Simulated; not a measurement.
Reactions of `[OH][Sn]([OH])([OH])[Br]`.

Isolated molecules relaxed with PBE0-D4/def2-TZVP; ΔE leaves out vibrations. CCSD(T)/CBS adds triple-zeta CCSD(T) − MP2 to the extrapolated MP2 energy (def2 sets, frozen cores). This one scheme is used for every species, atoms too. Functionals use def2-TZVPP. Open shells (•) are unrestricted, without spin–orbit coupling. Spin–orbit coupling would lower the free atoms: a little for O; clearly for Br; strongly for Sn. Elements past krypton have def2 core potentials. Bonds to Br, Cd, Sn, Zn are less sure, by a few kJ/mol each and by 10 to 20 or more in all where they break to atoms, as the def2 sets lack core-valence functions. Scalar relativity is left out up to krypton. Each species was taken in one conformer, which may not be the lowest.

```csv
reaction,B2PLYP (eV),CCSD(T)/CBS(def2) (eV)
`[OH][Sn]([OH])([OH])[Br]` + `[OH][Cd][F]` → `[OH][Sn]([OH])([OH])[OH]` + `[F][Cd][Br]`,-0.65,-0.68
`[OH][Sn]([OH])([OH])[Br]` + `C[SiH2]N` → `[OH][SnH]([OH])[OH]` + `C[SiH](N)Br`,-0.16,-0.17
`[OH][Sn]([OH])([OH])[Br]` + HCl → `[OH][Sn]([OH])([OH])[Cl]` + HBr,0.14,0.17
`[OH][Sn]([OH])([OH])[Br]` + H–F → `[OH][Sn]([OH])([F])[Br]` + H₂O,-0.30,-0.26
`[OH][Sn]([OH])([OH])[Br]` + CH₄ → `[CH3][Sn]([OH])([OH])[OH]` + HBr,1.12,1.09
`[OH][Sn]([OH])([OH])[Br]` + H₂ → `[OH][SnH]([OH])[OH]` + HBr,0.80,0.87
`[OH][Sn]([OH])([OH])[Br]` + H₂O → `[OH][Sn]([OH])([OH])[OH]` + HBr,0.75,0.81
`[OH][Sn]([OH])([OH])[Br]` → hydrogen peroxide + `[OH][Sn][Br]`,3.44,3.75
`[OH][Sn]([OH])([OH])[Br]` + `[Cl][Zn][Cl]` → `[OH][Sn]([OH])([OH])[Cl]` + `[Cl][Zn][Br]`,-0.03,-0.02
`[OH][Sn]([OH])([OH])[Br]` → Br• + 3 H• + 3 O• + Sn•,27.03,28.09
```

Largest T1 diagnostic: 0.017, for `[OH][Cd][F]`.

Wall times of runs on species here (2 to 11 atoms): PBE0-D4/def2-TZVPP single point (20 runs), 0.05 to 12 s each; PBE0-D4/def2-TZVP relaxation (20 runs), 0.15 s to 2.4 min each; PBE0-D4/def2-TZVP vibrational analysis (20 runs), 0.15 s to 6.7 min each; CCSD(T)/def2-TZVPP single point (18 runs), 0.1 s to 12 min each. They ran on 2 to 4 threads of various AMD EPYC, Arm Neoverse and Intel Xeon processors (where recorded). Some hosts were shared, so the times are rough. The program was a development build.
